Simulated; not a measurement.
Species: MoH2, charge 0, multiplicity 3. The spin state was set by rule; other spins were not relaxed. 
Structure (B3LYP-D3(BJ)/def2-TZVP minimum search):
```xyz
3

Mo     0.0406     0.0076     0.0174
H     -0.6358    -1.5272    -0.2721
H     -1.0683     1.2085    -0.4574
```
Charge 0, spin multiplicity 3.

Property: vertical electron affinity (to the quartet state of charge -1; a negative value means that the extra electron is unbound and the number depends on the basis; each state is the SCF solution reached for its spin; the UHF <S^2> is 4.72 for the quartet (pure: 3.75) and 3.01 for the triplet (pure: 2.00); for the quartet T1 is 0.077; for the triplet the Hartree-Fock reference is unstable and T1 is 0.048), in eV. Valence correlation only, unless marked. UHF or UKS for open shells. No spin-orbit coupling. Frozen are the shells of the preceding noble gas and the d and f shells that filled before the atom's block. In def2 rows, elements after Kr have scalar-relativistic effective core potentials. Anions need diffuse functions: def2-D sets add few. 

| level | program | vertical electron affinity (eV) |
|---|---|---|
| SVWN5/def2-TZVPD | unnamed code | (withheld) |
| PBE/def2-TZVPD | unnamed code | 1.13 |
| r2SCAN/def2-TZVPD | unnamed code | 1.15 |
| B3LYP/def2-TZVPD | unnamed code | 1.14 |
| PBE0/def2-TZVPD | unnamed code | 1.14 |
| CAM-B3LYP/def2-TZVPD | unnamed code | 1.13 |
| wB97M-V/def2-TZVPD | unnamed code | (withheld) |
| wB97X-V/def2-TZVPD | unnamed code | (withheld) |
| wB97X/def2-TZVPD | unnamed code | 1.15 |
| B2PLYP/def2-TZVPD | unnamed code | 1.05 |
| CCSD/def2-TZVPPD | unnamed code | (withheld) |
| CCSD/def2-QZVPPD | unnamed code | 1.25 |

Problem. What belongs in the gaps?

Solution. 
- SVWN5/def2-TZVPD, vertical electron affinity (eV): 1.39
- wB97M-V/def2-TZVPD, vertical electron affinity (eV): 1.20
- wB97X-V/def2-TZVPD, vertical electron affinity (eV): 1.04
- CCSD/def2-TZVPPD, vertical electron affinity (eV): 1.09
